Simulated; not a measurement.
Computed with an electronic-structure code on PBE0-D4/def2-TZVP structures; ΔE is electronic, products minus reactants. CCSD(T)/CBS is the MP2 limit (def2-TZVPP, def2-QZVPP) plus CCSD(T) − MP2 in def2-TZVPP, frozen cores. Functionals use def2-TZVPP. B3LYP here is the variant with VWN-RPA as its local correlation; programs differ in this. For Ge outer-core shells are correlated without core-valence functions, which leaves a few kJ/mol of doubt a bond. Scalar relativity is left out up to krypton. One conformer a species, not always the lowest. Close contacts that the SMILES don't draw, and that count in the energies: H···B 1.31 Å in `B[Si](B)(C)[SiH3]`.

Consider the cleavage of the B–Si bond: `B[Si](B)(C)[SiH3]` + `O[SiH2][GeH3]` → `BO[SiH2][GeH3]` + `B[SiH](C)[SiH3]`.

```json
{"level": "PBE-D4", "ΔE (kJ/mol)": "-64.2", "difference from CCSD(T)/CBS": "56.7"}
{"level": "r2SCAN-D4", "ΔE (kJ/mol)": "-90.1", "difference from CCSD(T)/CBS": "30.8"}
{"level": "PBE0-D4", "ΔE (kJ/mol)": "-86.0", "difference from CCSD(T)/CBS": "34.9"}
{"level": "B3LYP-D4", "ΔE (kJ/mol)": "-137.3", "difference from CCSD(T)/CBS": "-16.4"}
{"level": "ωB97X-V", "ΔE (kJ/mol)": "-132.4", "difference from CCSD(T)/CBS": "-11.5"}
{"level": "ωB97M-V", "ΔE (kJ/mol)": "-117.3", "difference from CCSD(T)/CBS": "3.6"}
{"level": "B2PLYP", "ΔE (kJ/mol)": "-136.8", "difference from CCSD(T)/CBS": "-15.9"}
{"level": "PBE", "ΔE (kJ/mol)": "-68.1", "difference from CCSD(T)/CBS": "52.8"}
{"level": "r2SCAN", "ΔE (kJ/mol)": "-90.8", "difference from CCSD(T)/CBS": "30.1"}
{"level": "PBE0", "ΔE (kJ/mol)": "-89.1", "difference from CCSD(T)/CBS": "31.8"}
{"level": "B3LYP", "ΔE (kJ/mol)": "-144.0", "difference from CCSD(T)/CBS": "-23.1"}
{"level": "HF/def2-TZVPP", "ΔE (kJ/mol)": "-265.4", "difference from CCSD(T)/CBS": "-144.5"}
{"level": "MP2/def2-TZVPP", "ΔE (kJ/mol)": "-107.6", "difference from CCSD(T)/CBS": "13.3"}
{"level": "SCS-MP2/def2-TZVPP", "ΔE (kJ/mol)": "-141.1", "difference from CCSD(T)/CBS": "-20.2"}
{"level": "CCSD/def2-TZVPP", "ΔE (kJ/mol)": "-148.2", "difference from CCSD(T)/CBS": "-27.3"}
{"level": "CCSD(T)/def2-TZVPP", "ΔE (kJ/mol)": "-126.6", "difference from CCSD(T)/CBS": "-5.7"}
{"level": "HF/def2-QZVPP", "ΔE (kJ/mol)": "-266.1", "difference from CCSD(T)/CBS": "-145.2"}
{"level": "MP2/def2-QZVPP", "ΔE (kJ/mol)": "-104.6", "difference from CCSD(T)/CBS": "16.3"}
{"level": "SCS-MP2/def2-QZVPP", "ΔE (kJ/mol)": "-139.0", "difference from CCSD(T)/CBS": "-18.1"}
{"level": "HF/CBS(def2)", "ΔE (kJ/mol)": "-266.2", "difference from CCSD(T)/CBS": "-145.3"}
{"level": "MP2/CBS(def2)", "ΔE (kJ/mol)": "-101.9", "difference from CCSD(T)/CBS": "19.0"}
{"level": "CCSD/CBS(def2)", "ΔE (kJ/mol)": "-142.5", "difference from CCSD(T)/CBS": "-21.6"}
{"level": "CCSD(T)/CBS", "ΔE (kJ/mol)": "-120.9", "difference from CCSD(T)/CBS": "0"}
```

Largest T1 diagnostic among the species: 0.013.

The D4 term adds +6.6 kJ/mol with B3LYP and +3.1 kJ/mol with PBE0; it sums over pairs of atoms, weighted by their polarisabilities, and B3LYP, whose exchange is more repulsive, gets the larger term. In def2-TZVPP, CCSD(T) changes the Hartree–Fock value by +138.7 kJ/mol (the triples alone add +21.6 kJ/mol) and MP2 changes it by +157.8 kJ/mol.

CCSD(T)/CBS has its own doubt, a few kJ/mol and more with outer-core shells, so smaller differences from it don't rank the levels.

Wall-clock times of runs on species here (9 to 15 atoms): PBE-D4/def2-TZVPP single point (4 runs), 2.7 to 4.6 s each; B3LYP-D4/def2-TZVPP single point (4 runs), 5.5 to 11 s each; B97M-V/def2-TZVPP single point (3 runs), 7 to 17 s each; wB97M-V/def2-TZVPP single point (4 runs), 13 to 21 s each; PBE0-D4/def2-TZVP relaxation (4 runs), 26 to 53 s each; PBE0-D4/def2-TZVP vibrational analysis (3 runs), 2.6 to 3.3 min each. They ran on 2 to 4 threads of Arm Neoverse V1 (where recorded). Some hosts were shared, so the times are rough. The program was a development build.
